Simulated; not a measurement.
Reactions of C2H8FNSi, SMILES `CC(F)[SiH2]N`.

Computed with an electronic-structure code on PBE0-D4/def2-TZVP structures; ΔE is electronic, products minus reactants. CCSD(T)/CBS adds triple-zeta CCSD(T) − MP2 to the extrapolated MP2 energy (def2 sets, frozen cores). This one scheme is used for every species, atoms too. DFT in def2-TZVPP. No spin–orbit coupling; open shells (•) take unrestricted orbitals. Spin–orbit coupling would lower the free atoms: a little for C, F, Si. Bonds to Se are less sure, by a few kJ/mol each and by 10 to 20 or more in all where they break to atoms, as the def2 sets lack core-valence functions. Scalar relativity is left out up to krypton. One conformer a species, not always the lowest.

```csv
reaction,B2PLYP (kJ/mol),PBE-D4 (kJ/mol)
`CC(F)[SiH2]N` + `C=CS` → `C=CS[SiH2]N` + `CCF`,-91,-90
`CC(F)[SiH2]N` + `C#CO` → `C#COC(C)F` + `N[SiH3]`,19,25
`CC(F)[SiH2]N` + `[SiH3][SeH]` → `N[SiH2][Se][SiH3]` + `CCF`,-98,-100
`CC(F)[SiH2]N` + `N[SiH](N)F` → `N[SiH2]N[SiH](N)F` + `CCF`,-95,-88
`CC(F)[SiH2]N` + H–F → `CC(F)[SiH2]F` + NH₃,-89,-80
`CC(F)[SiH2]N` + SiH₄ → `CC(F)[SiH2][SiH3]` + NH₃,51,27
`CC(F)[SiH2]N` + H₂ → `CC[SiH2]N` + H–F,-107,-100
`CC(F)[SiH2]N` → 2 C• + F• + 8 H• + N• + Si•,4639,4755
`CC(F)[SiH2]N` → `CCF` + `N[SiH]`,123,129
`CC(F)[SiH2]N` + `BO` → `BO[SiH2]N` + `CCF`,-131,-111
```

Task: Give the CCSD(T)/CBS values in the same order. (An estimate is asked.)

Result: The calculation gave: -91, 24, -101, -95, -82, 45, -114, 4691, 134, -126 kJ/mol.

Largest T1 diagnostic: 0.015, for `N[SiH]`.

Wall-clock times of runs on species here (2 to 14 atoms): PBE-D4/def2-TZVPP single point (21 runs), 0.1 to 3 s each on 2 to 4 threads, plus one NVIDIA H100 GPU for one of the runs; PBE0-D4/def2-TZVP vibrational analysis (14 runs), 0.15 s to 2.2 min each on 2 to 4 threads. They ran on various AMD EPYC, Arm Neoverse and Intel Xeon processors (where recorded). Some hosts and some GPUs were shared, so the times are rough. The program was a development build.
